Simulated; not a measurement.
Task: These are the eigenvalues of the occupied orbitals of an atom or ion with whole-number occupations (eV). Method: scalar-relativistic Kohn-Sham, LDA (Slater exchange, VWN5 correlation), spin-polarised, spherical densities, finite nucleus; Fermi nuclear charge, rms radius of each element as measured or else 0.836 A^(1/3) + 0.57 fm; computed with a radial shooting solver on a logarithmic mesh with Libxc functionals.

1s up: -118600.8
1s down: -118579.2
2s up: -28499.14
2s down: -28468.54
2p up: -25261.91
2p down: -25227.16

Which element is it, and in what charge state? The configuration may be excited. Open shells, if any, are filled with parallel spins first.

Result: Z = 90, thorium, charge +81: Th81+ in [He] 2s2 2p5. The list shows which subshells hold electrons but not how many an open one holds; the 1s level, -4358.5 hartree, gives Z - s = 93.4 by -(Z - s)^2/2, which with screening and relativity narrows Z to a few neighbours, and the depths of the outer levels then fix element, charge and occupations together.

The run behind this took 0.09 s on one thread (processor not recorded).
